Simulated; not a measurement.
Rf3+, configuration [Rn] 5f14 7s1. Calculated with a radial shooting solver on a logarithmic mesh with Libxc functionals: scalar-relativistic Kohn-Sham, PBE, spin-unpolarised, spherical densities, finite nucleus; Fermi nuclear charge, rms radius 5.95 fm (estimated from 0.836 A^(1/3) + 0.57 fm).

Local quantities along the radius. ELF = 1/(1 + alpha^2) is the electron localisation function; alpha = (tau - tau_W)/tau_unif compares the Pauli kinetic energy density with that of the uniform gas. tau is taken from the large components.

| r (bohr) | ELF | alpha |
|---|---|---|
| 0.000567 | 1.000 | 0.01378 |
| 0.0006653 | 1.000 | 0.01494 |
| 0.0007808 | 1.000 | 0.01633 |
| 0.000909 | 1.000 | 0.01792 |
| 0.001067 | 1.000 | 0.01994 |
| 0.001252 | 1.000 | 0.02245 |
| 0.001469 | 0.999 | 0.02560 |
| 0.001724 | 0.999 | 0.02963 |
| 0.002023 | 0.999 | 0.03486 |
| 0.002374 | 0.998 | 0.04180 |
| 0.002786 | 0.997 | 0.05122 |
| 0.003243 | 0.996 | 0.06356 |
| 0.003806 | 0.993 | 0.08196 |
| 0.004466 | 0.988 | 0.1090 |
| 0.005241 | 0.978 | 0.1498 |
| 0.006151 | 0.957 | 0.2130 |
| 0.007218 | 0.911 | 0.3126 |
| 0.00847 | 0.820 | 0.4690 |
| 0.00994 | 0.669 | 0.7029 |
| 0.01157 | 0.504 | 0.9926 |
| 0.01358 | 0.376 | 1.288 |
| 0.01594 | 0.335 | 1.409 |
| 0.0187 | 0.384 | 1.267 |
| 0.02195 | 0.507 | 0.9867 |
| 0.02575 | 0.645 | 0.7421 |
| 0.03022 | 0.732 | 0.6046 |
| 0.03547 | 0.747 | 0.5818 |
| 0.04129 | 0.684 | 0.6799 |
| 0.04845 | 0.531 | 0.9396 |
| 0.05686 | 0.380 | 1.277 |
| 0.06672 | 0.360 | 1.334 |
| 0.0783 | 0.488 | 1.024 |
| 0.09189 | 0.646 | 0.7408 |
| 0.1078 | 0.698 | 0.6580 |
| 0.1265 | 0.602 | 0.8131 |
| 0.1473 | 0.407 | 1.207 |
| 0.1729 | 0.332 | 1.420 |
| 0.2029 | 0.489 | 1.023 |
| 0.2381 | 0.672 | 0.6993 |
| 0.2794 | 0.702 | 0.6508 |
| 0.3278 | 0.563 | 0.8813 |
| 0.3847 | 0.332 | 1.420 |
| 0.4515 | 0.326 | 1.439 |
| 0.5256 | 0.532 | 0.9384 |
| 0.6168 | 0.641 | 0.7488 |
| 0.7238 | 0.595 | 0.8242 |
| 0.8494 | 0.508 | 0.9844 |
| 0.9968 | 0.471 | 1.059 |
| 1.17 | 0.494 | 1.011 |
| 1.373 | 0.512 | 0.9771 |
| 1.611 | 0.458 | 1.088 |
| 1.875 | 0.329 | 1.428 |
| 2.201 | 0.185 | 2.099 |
| 2.583 | 0.122 | 2.677 |
| 3.031 | 0.148 | 2.398 |
| 3.557 | 0.272 | 1.635 |
| 4.174 | 0.477 | 1.046 |
| 4.898 | 0.651 | 0.7327 |
| 5.748 | 0.727 | 0.6128 |
| 6.691 | 0.712 | 0.6361 |

On this mesh the ELF has minima near r = 0.016, 0.067, 0.17, 0.45, 1.00, 2.6 bohr, which separate the shells, and maxima near 0.035 (0.75), 0.11 (0.70), 0.28 (0.70), 0.62 (0.64), 1.4 (0.51).

Self-consistent cycle (total energy in hartree, residual of the potential): 1: -38423.58162, 3e+01; 2: -38455.90131, 1e+01; 3: -38460.08253, 2e+00; 4: -38458.89126, 1e+00; 5: -38459.25790, 3e-01; 6: -38459.29191, 6e-02; 7: -38459.29409, 1e-02; 8: -38459.29414, 5e-03; 9: -38459.29415, 4e-04; 10: -38459.29415, 1e-04; 11: -38459.29416, 3e-05; 12: -38459.29416, 2e-06; 13: -38459.29416, 5e-08; 14: -38459.29416, 1e-08.

Timing: the run behind this needed 0.26 s of wall time on one thread (processor not recorded).
